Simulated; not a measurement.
Born–Oppenheimer molecular dynamics of a periodic cell of 18 atoms, Th16HS (surface Th(110), adsorbate SH). It starts from a partly relaxed structure (largest force component 0.07 eV/Å).

Method: DFT PBE, scalar-relativistic, plane waves, PAW. Settings: accuracy low, cutoff 420 eV, k mesh 2x2x1, fermi-dirac smearing 0.15 eV, no spin polarisation.

```
ensemble            : NVT, Nosé–Hoover chain
time step           : 0.5 fs
steps asked         : 200
set temperature     : 900 K
starting velocities : zero
thermostat          : time constant 100 fs, chain length 1
atoms held          : 1 to 4
seed                : 221628
```

Frames 1 fs apart, positions in Å, forces in eV/Å.

Velocities at 50 fs (Å/ps):

```
Th 0.00 0.00 0.00
Th 0.00 0.00 0.00
Th 0.00 0.00 0.00
Th 0.00 0.00 0.00
Th 0.01 -0.02 0.02
Th 0.01 0.00 0.03
Th 0.01 0.00 0.01
Th 0.01 -0.01 0.01
Th -0.02 0.02 0.00
Th 0.00 0.00 -0.01
Th 0.01 -0.01 0.00
Th 0.01 0.01 0.00
Th -0.05 -0.01 -0.02
Th 0.02 -0.01 0.00
Th 0.02 0.00 -0.02
Th -0.01 0.01 -0.02
S 0.06 0.14 0.01
H -1.45 -0.02 0.42
```

```xyz
18
Lattice="10.1600 0.0000 0.0000 0.0000 7.1842 0.0000 0.0000 0.0000 18.3882" Properties=species:S:1:pos:R:3:forces:R:3 time_fs=50 energy_less_start_eV=0.000 T=0
Th 2.540 1.796 1.000 -0.05 0.00 0.00
Th 7.620 1.796 1.000 0.05 0.01 -0.01
Th 2.540 5.388 1.000 -0.03 -0.01 -0.02
Th 7.620 5.388 1.000 0.03 0.00 0.03
Th -0.041 -0.009 2.686 0.00 -0.01 0.01
Th 5.108 0.000 2.541 0.00 0.00 0.01
Th -0.020 3.597 2.600 0.00 0.00 0.00
Th 5.106 3.589 2.648 0.00 0.00 0.00
Th 2.555 1.792 4.422 -0.01 0.00 0.00
Th 7.605 1.799 4.494 0.00 0.00 0.00
Th 2.580 5.393 4.411 0.01 0.00 0.00
Th 7.572 5.379 4.506 0.00 0.00 0.00
Th 0.173 0.013 6.204 -0.02 0.00 0.00
Th 5.114 0.000 6.023 0.01 0.00 0.00
Th 0.022 3.573 6.088 0.01 0.00 -0.01
Th 4.849 3.589 6.161 0.00 0.00 -0.01
S 0.220 1.856 8.437 -0.01 0.01 0.00
H -1.096 1.801 8.790 0.01 0.00 0.00
18
Lattice="10.1600 0.0000 0.0000 0.0000 7.1842 0.0000 0.0000 0.0000 18.3882" Properties=species:S:1:pos:R:3:forces:R:3 time_fs=51 energy_less_start_eV=0.000 T=0
Th 2.540 1.796 1.000 -0.05 -0.01 0.00
Th 7.620 1.796 1.000 0.05 0.01 -0.01
Th 2.540 5.388 1.000 -0.03 -0.01 -0.02
Th 7.620 5.388 1.000 0.03 0.00 0.03
Th -0.041 -0.009 2.686 0.00 -0.01 0.01
Th 5.108 0.000 2.541 0.00 0.00 0.01
Th -0.020 3.597 2.600 0.00 0.00 0.00
Th 5.106 3.589 2.648 0.00 0.00 0.00
Th 2.555 1.792 4.422 -0.01 0.00 0.00
Th 7.605 1.799 4.494 0.00 0.00 0.00
Th 2.580 5.393 4.411 0.01 0.00 0.00
Th 7.572 5.379 4.506 0.00 0.00 0.00
Th 0.173 0.013 6.204 -0.02 0.00 0.00
Th 5.114 0.000 6.023 0.01 0.00 0.00
Th 0.022 3.573 6.088 0.01 0.00 0.00
Th 4.849 3.589 6.161 0.00 0.00 -0.01
S 0.220 1.856 8.437 -0.04 0.01 0.01
H -1.097 1.801 8.790 0.04 0.00 -0.01
18
Lattice="10.1600 0.0000 0.0000 0.0000 7.1842 0.0000 0.0000 0.0000 18.3882" Properties=species:S:1:pos:R:3:forces:R:3 time_fs=52 energy_less_start_eV=0.000 T=0
Th 2.540 1.796 1.000 -0.05 0.00 0.00
Th 7.620 1.796 1.000 0.05 0.01 -0.01
Th 2.540 5.388 1.000 -0.03 -0.01 -0.02
Th 7.620 5.388 1.000 0.03 0.00 0.03
Th -0.041 -0.009 2.686 0.00 -0.01 0.01
Th 5.108 0.000 2.541 0.00 0.00 0.01
Th -0.020 3.597 2.600 0.00 0.00 0.00
Th 5.106 3.589 2.648 0.00 0.00 0.00
Th 2.555 1.792 4.422 -0.01 0.00 0.00
Th 7.605 1.799 4.494 0.00 0.00 0.00
Th 2.580 5.393 4.411 0.01 0.00 0.00
Th 7.572 5.379 4.506 0.00 0.00 0.00
Th 0.173 0.013 6.204 -0.02 0.00 0.00
Th 5.114 0.000 6.023 0.01 0.00 0.00
Th 0.022 3.573 6.088 0.01 0.00 0.00
Th 4.849 3.589 6.161 0.00 0.00 -0.01
S 0.220 1.856 8.437 -0.06 0.00 0.01
H -1.098 1.801 8.790 0.06 0.00 -0.02
18
Lattice="10.1600 0.0000 0.0000 0.0000 7.1842 0.0000 0.0000 0.0000 18.3882" Properties=species:S:1:pos:R:3:forces:R:3 time_fs=53 energy_less_start_eV=0.000 T=0
Th 2.540 1.796 1.000 -0.05 -0.01 0.00
Th 7.620 1.796 1.000 0.05 0.01 -0.01
Th 2.540 5.388 1.000 -0.03 -0.01 -0.02
Th 7.620 5.388 1.000 0.03 0.00 0.03
Th -0.041 -0.009 2.686 0.00 -0.01 0.01
Th 5.108 0.000 2.541 0.00 0.00 0.01
Th -0.020 3.597 2.600 0.00 0.00 0.00
Th 5.106 3.589 2.648 0.00 0.00 0.00
Th 2.555 1.792 4.422 -0.01 0.00 0.00
Th 7.605 1.799 4.494 0.00 0.00 0.00
Th 2.580 5.393 4.411 0.01 0.00 0.00
Th 7.572 5.379 4.506 0.00 0.00 0.00
Th 0.173 0.013 6.204 -0.02 0.00 0.00
Th 5.114 0.000 6.023 0.01 0.00 0.00
Th 0.022 3.573 6.088 0.01 0.00 0.00
Th 4.849 3.589 6.161 0.00 0.00 -0.01
S 0.220 1.856 8.437 -0.07 0.00 0.01
H -1.099 1.801 8.790 0.07 0.00 -0.02
18
Lattice="10.1600 0.0000 0.0000 0.0000 7.1842 0.0000 0.0000 0.0000 18.3882" Properties=species:S:1:pos:R:3:forces:R:3 time_fs=54 energy_less_start_eV=0.000 T=0
Th 2.540 1.796 1.000 -0.05 -0.01 0.00
Th 7.620 1.796 1.000 0.05 0.01 -0.01
Th 2.540 5.388 1.000 -0.03 -0.01 -0.02
Th 7.620 5.388 1.000 0.03 0.00 0.03
Th -0.041 -0.009 2.686 0.00 -0.01 0.01
Th 5.108 0.000 2.541 0.00 0.00 0.01
Th -0.020 3.597 2.600 0.00 0.00 0.00
Th 5.106 3.589 2.648 0.00 0.00 0.00
Th 2.555 1.792 4.422 -0.01 0.00 0.00
Th 7.605 1.799 4.494 0.00 0.00 0.00
Th 2.580 5.393 4.411 0.01 0.00 0.00
Th 7.572 5.380 4.506 0.00 0.00 0.00
Th 0.173 0.013 6.204 -0.02 0.00 0.00
Th 5.114 0.000 6.023 0.01 0.00 0.00
Th 0.022 3.573 6.088 0.01 0.00 0.00
Th 4.849 3.589 6.161 0.00 0.00 -0.01
S 0.220 1.856 8.437 -0.07 0.00 0.01
H -1.098 1.801 8.790 0.07 0.00 -0.02
18
Lattice="10.1600 0.0000 0.0000 0.0000 7.1842 0.0000 0.0000 0.0000 18.3882" Properties=species:S:1:pos:R:3:forces:R:3 time_fs=55 energy_less_start_eV=0.000 T=0
Th 2.540 1.796 1.000 -0.05 -0.01 0.00
Th 7.620 1.796 1.000 0.05 0.01 -0.01
Th 2.540 5.388 1.000 -0.03 -0.01 -0.02
Th 7.620 5.388 1.000 0.03 0.00 0.03
Th -0.041 -0.009 2.686 0.00 -0.01 0.01
Th 5.108 0.000 2.541 0.00 0.00 0.01
Th -0.020 3.597 2.600 0.00 0.00 0.00
Th 5.106 3.589 2.648 0.00 0.00 0.00
Th 2.555 1.792 4.422 -0.01 0.00 0.00
Th 7.605 1.799 4.494 0.00 0.00 0.00
Th 2.580 5.393 4.411 0.01 0.00 0.00
Th 7.572 5.380 4.506 0.00 0.00 0.00
Th 0.173 0.013 6.204 -0.02 0.00 0.00
Th 5.114 0.000 6.023 0.01 0.00 0.00
Th 0.022 3.573 6.088 0.01 0.00 0.00
Th 4.849 3.589 6.161 0.00 0.00 -0.01
S 0.220 1.857 8.437 -0.05 0.00 0.01
H -1.097 1.801 8.790 0.05 0.00 -0.01
18
Lattice="10.1600 0.0000 0.0000 0.0000 7.1842 0.0000 0.0000 0.0000 18.3882" Properties=species:S:1:pos:R:3:forces:R:3 time_fs=56 energy_less_start_eV=0.000 T=0
Th 2.540 1.796 1.000 -0.05 -0.01 0.00
Th 7.620 1.796 1.000 0.05 0.01 -0.01
Th 2.540 5.388 1.000 -0.03 -0.01 -0.02
Th 7.620 5.388 1.000 0.03 0.00 0.03
Th -0.041 -0.009 2.686 0.00 -0.01 0.01
Th 5.108 0.000 2.541 0.00 0.00 0.01
Th -0.020 3.597 2.600 0.00 0.00 0.00
Th 5.106 3.589 2.648 0.00 0.00 0.00
Th 2.555 1.792 4.422 -0.01 0.00 0.00
Th 7.605 1.799 4.494 0.00 0.00 0.00
Th 2.580 5.393 4.411 0.00 0.00 0.00
Th 7.572 5.380 4.506 0.00 0.00 0.00
Th 0.173 0.013 6.204 -0.02 0.00 0.00
Th 5.114 0.000 6.023 0.01 0.00 0.00
Th 0.022 3.573 6.088 0.01 0.00 -0.01
Th 4.849 3.589 6.161 0.00 0.00 -0.01
S 0.220 1.857 8.437 -0.02 0.00 0.00
H -1.096 1.801 8.790 0.02 0.00 0.00
18
Lattice="10.1600 0.0000 0.0000 0.0000 7.1842 0.0000 0.0000 0.0000 18.3882" Properties=species:S:1:pos:R:3:forces:R:3 time_fs=57 energy_less_start_eV=0.000 T=0
Th 2.540 1.796 1.000 -0.05 -0.01 0.00
Th 7.620 1.796 1.000 0.05 0.01 -0.01
Th 2.540 5.388 1.000 -0.03 -0.01 -0.02
Th 7.620 5.388 1.000 0.03 0.00 0.03
Th -0.041 -0.009 2.686 0.00 -0.01 0.01
Th 5.108 0.000 2.541 0.00 0.00 0.01
Th -0.020 3.597 2.600 0.00 0.00 0.00
Th 5.106 3.589 2.648 0.00 0.00 0.00
Th 2.555 1.792 4.422 -0.01 0.00 0.00
Th 7.605 1.799 4.494 0.00 0.00 0.00
Th 2.580 5.393 4.411 0.00 0.00 0.00
Th 7.572 5.380 4.506 0.00 0.00 0.00
Th 0.173 0.013 6.204 -0.02 0.00 0.00
Th 5.114 0.000 6.023 0.01 0.00 0.00
Th 0.022 3.573 6.088 0.01 0.00 -0.01
Th 4.848 3.589 6.161 0.00 0.00 -0.01
S 0.220 1.857 8.437 0.02 0.01 -0.01
H -1.094 1.800 8.790 -0.02 0.00 0.01
18
Lattice="10.1600 0.0000 0.0000 0.0000 7.1842 0.0000 0.0000 0.0000 18.3882" Properties=species:S:1:pos:R:3:forces:R:3 time_fs=58 energy_less_start_eV=0.000 T=0
Th 2.540 1.796 1.000 -0.05 -0.01 0.00
Th 7.620 1.796 1.000 0.05 0.01 -0.01
Th 2.540 5.388 1.000 -0.03 -0.01 -0.02
Th 7.620 5.388 1.000 0.03 0.00 0.03
Th -0.041 -0.009 2.686 0.00 -0.01 0.01
Th 5.108 0.000 2.541 0.00 0.00 0.01
Th -0.020 3.597 2.600 0.00 0.00 0.00
Th 5.106 3.589 2.648 0.00 0.00 0.00
Th 2.555 1.792 4.422 -0.01 0.00 0.00
Th 7.605 1.799 4.494 0.00 0.00 0.00
Th 2.580 5.393 4.411 0.00 0.00 0.00
Th 7.572 5.380 4.506 0.00 0.00 0.00
Th 0.173 0.013 6.204 -0.02 0.00 0.00
Th 5.114 0.000 6.023 0.01 0.00 0.00
Th 0.022 3.573 6.088 0.01 0.00 -0.01
Th 4.848 3.589 6.161 0.00 0.00 -0.01
S 0.220 1.857 8.437 0.05 0.01 -0.02
H -1.093 1.800 8.789 -0.05 0.00 0.01
18
Lattice="10.1600 0.0000 0.0000 0.0000 7.1842 0.0000 0.0000 0.0000 18.3882" Properties=species:S:1:pos:R:3:forces:R:3 time_fs=59 energy_less_start_eV=0.000 T=0
Th 2.540 1.796 1.000 -0.05 -0.01 0.00
Th 7.620 1.796 1.000 0.05 0.01 -0.01
Th 2.540 5.388 1.000 -0.03 -0.01 -0.02
Th 7.620 5.388 1.000 0.03 0.00 0.03
Th -0.041 -0.009 2.686 0.00 -0.01 0.01
Th 5.108 0.000 2.541 0.00 0.00 0.01
Th -0.020 3.597 2.600 0.00 0.00 0.00
Th 5.106 3.589 2.648 0.00 0.00 0.00
Th 2.555 1.792 4.422 -0.01 0.00 0.00
Th 7.605 1.799 4.494 0.00 0.00 0.00
Th 2.580 5.393 4.411 0.00 0.00 0.00
Th 7.572 5.380 4.506 0.00 0.00 0.00
Th 0.173 0.013 6.204 -0.02 0.00 0.00
Th 5.114 0.000 6.023 0.01 0.00 0.00
Th 0.022 3.573 6.088 0.01 0.00 -0.01
Th 4.848 3.589 6.161 0.00 0.00 -0.01
S 0.220 1.857 8.437 0.07 0.01 -0.02
H -1.092 1.800 8.789 -0.07 0.00 0.02
18
Lattice="10.1600 0.0000 0.0000 0.0000 7.1842 0.0000 0.0000 0.0000 18.3882" Properties=species:S:1:pos:R:3:forces:R:3 time_fs=60 energy_less_start_eV=0.000 T=0
Th 2.540 1.796 1.000 -0.05 -0.01 0.00
Th 7.620 1.796 1.000 0.05 0.01 -0.01
Th 2.540 5.388 1.000 -0.03 -0.01 -0.02
Th 7.620 5.388 1.000 0.03 0.00 0.03
Th -0.041 -0.009 2.686 0.00 -0.01 0.01
Th 5.108 0.000 2.541 0.00 0.00 0.01
Th -0.020 3.597 2.600 0.00 0.00 0.00
Th 5.106 3.589 2.649 0.00 0.00 0.00
Th 2.555 1.792 4.422 -0.01 0.00 0.00
Th 7.605 1.799 4.494 0.00 0.00 0.00
Th 2.580 5.393 4.411 0.00 0.00 0.00
Th 7.572 5.380 4.506 0.00 0.00 0.00
Th 0.173 0.013 6.204 -0.02 0.00 0.00
Th 5.114 0.000 6.023 0.01 0.00 0.00
Th 0.022 3.573 6.088 0.01 0.00 -0.01
Th 4.848 3.589 6.161 0.00 0.00 -0.01
S 0.220 1.857 8.437 0.08 0.01 -0.02
H -1.092 1.800 8.789 -0.07 0.00 0.02
18
Lattice="10.1600 0.0000 0.0000 0.0000 7.1842 0.0000 0.0000 0.0000 18.3882" Properties=species:S:1:pos:R:3:forces:R:3 time_fs=61 energy_less_start_eV=0.000 T=0
Th 2.540 1.796 1.000 -0.05 -0.01 0.00
Th 7.620 1.796 1.000 0.05 0.01 -0.01
Th 2.540 5.388 1.000 -0.03 -0.01 -0.02
Th 7.620 5.388 1.000 0.03 0.00 0.03
Th -0.041 -0.009 2.686 0.00 -0.01 0.01
Th 5.108 0.000 2.541 0.00 0.00 0.01
Th -0.020 3.597 2.600 0.00 0.00 0.00
Th 5.106 3.589 2.649 0.00 0.00 0.00
Th 2.555 1.792 4.422 -0.01 0.00 0.00
Th 7.605 1.799 4.494 0.00 0.00 0.00
Th 2.580 5.393 4.411 0.00 0.00 0.00
Th 7.572 5.380 4.506 0.00 0.00 0.00
Th 0.172 0.013 6.204 -0.02 0.00 0.00
Th 5.114 0.000 6.023 0.01 0.00 0.00
Th 0.022 3.573 6.088 0.01 0.00 -0.01
Th 4.848 3.589 6.161 0.00 0.00 -0.01
S 0.220 1.857 8.437 0.06 0.00 -0.02
H -1.092 1.800 8.789 -0.06 0.00 0.02
```

Of the whole run (100 fs, mean temperature of the second half 0 K): The conserved energy stayed within 0.00012 meV per atom of its start (net change 5.6e-05 meV per atom), so the integration is sound. The mean temperature of the second half is 100 % below the set value. A run of 0.1 ps of so small a system gives no equilibrium averages. Limits of this set-up: coarse k mesh, thin slab, slab without dipole correction, odd electron count without spin, a typed lattice constant that wasn't relaxed here, low accuracy level.

Run time: 14 min on 4 threads of Intel(R) Xeon(R) 6975P-C (Granite Rapids), with other jobs on the host, peak memory 4.2 GiB.
